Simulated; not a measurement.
Diborane 1,2-di Me (C₂H₁₀B₂), relaxed as a singlet with RKS B3LYP-D4/def2-SVP, starting from the GFN2-xTB geometry. Force threshold 0.02 eV/Å.

Start:

```csv
atom,x (Å),y (Å),z (Å)
B1,0.559,-0.332,0.992
C2,-0.503,0.624,1.709
H3,1.342,-0.887,1.674
H4,1.184,0.272,-0.003
B5,0.617,-0.603,-0.814
C6,-0.391,0.087,-1.845
H7,1.438,-1.325,-1.252
H8,-0.016,-1.201,0.180
H9,-1.109,0.075,2.429
H10,-1.189,1.108,1.016
H11,-0.007,1.414,2.272
H12,-0.932,-0.658,-2.428
H13,0.142,0.706,-2.565
H14,-1.135,0.720,-1.366
```

Q: Estimate the energy that the relaxation releases and the steps that it takes.

A: 0.09 eV, in 6 steps; 8 s on 4 threads of Arm Neoverse V2 on a shared host. No frequencies were taken in this run, so the end may be a saddle point.

Q: Does the start keep its bonding?

A: By distances, no bond broke or formed. The bond that changes most is B1–H3, from 1.18 to 1.21 Å (atoms count from 1).

Q: Predict the relaxed structure.

A: 
```csv
atom,x (Å),y (Å),z (Å)
B1,0.541,-0.319,0.979
C2,-0.515,0.625,1.682
H3,1.370,-0.913,1.624
H4,1.209,0.289,-0.004
B5,0.600,-0.587,-0.806
C6,-0.400,0.101,-1.820
H7,1.462,-1.335,-1.195
H8,-0.024,-1.229,0.183
H9,-1.102,0.052,2.421
H10,-1.221,1.115,0.995
H11,0.005,1.414,2.253
H12,-0.941,-0.669,-2.398
H13,0.162,0.696,-2.561
H14,-1.147,0.760,-1.353
```
Bond lengths: 2 × B–C 1.58 Å; 1 × B–B 1.81 Å; 6 × B–H 1.21 to 1.33 Å; 6 × C–H 1.10 Å.
